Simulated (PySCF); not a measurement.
Sm(CN)3 at several levels of theory

Computed with PySCF 2.14.0 (density fitting, no spin-orbit coupling) at the geometry relaxed with PBE0:

```xyz
7
Sm(CN)3 (singlet in the valence; each metal's 4f electrons, 5 of them, lie in its core potential, out of spins and levels)
Sm    0.0000    0.0000    0.0000
C     2.3978    0.0000    0.0000
N     3.5646    0.0000    0.0000
C    -1.1989    2.0765    0.0000
N    -1.7823    3.0870    0.0000
C    -1.1989   -2.0765    0.0000
N    -1.7823   -3.0870    0.0000
```

```csv
level,basis,state,HOMO (eV),gap (eV),charge on Sm1 (e),population of f-type functions on Sm1 (polarisation alone where 4f lies in the core),dipole about the centre of mass (D),largest force component (eV/Å)
PBE0,"Sm lcecp-1-SVP with ECP51, C def2-SVP, N def2-SVP",singlet,-9.74,6.01,1.45,0.04,0.00,0.01
TPSS,the same,singlet,-8.17,3.96,1.40,0.04,0.00,1.30
PBE0,"Sm lcecp-1-TZVP with ECP51, C def2-TZVP, N def2-TZVP",singlet,-9.83,6.02,1.82,0.04,0.00,0.93
```

In the lcecp rows the 4f levels are missing from HOMO and gap, and the state counts the valence alone.

Charges are Mulliken's, which hang on the basis. The relaxation used the grid (50, 194), these runs (75, 302) or, all-electron (x2c bases, spin-free X2C Hamiltonian), (99, 590).

What does PBE with Sm lcecp-1-SVP with ECP51, C def2-SVP, N def2-SVP give here?

state singlet, HOMO (eV) -8.03, gap (eV) 3.60, charge on Sm1 (e) 1.24, population of f-type functions on Sm1 (polarisation alone where 4f lies in the core) 0.04, dipole about the centre of mass (D) 0.00, largest force component (eV/Å) 1.62. Time: 10 s on 2 threads of Arm Neoverse N1 (shared host), from an already converged density.

In the first row's basis the gap widens with exact exchange: 3.6 to 4.0 eV for PBE, TPSS (none); 6.0 eV for PBE0 (a fixed share).

A frequency check found unstable modes (1, the lowest at -26 cm⁻¹), so the relaxed geometry is a saddle point, or these are noise. An lcecp potential fixes the number of 4f electrons, so in runs with it no electron can move into or out of that shell.
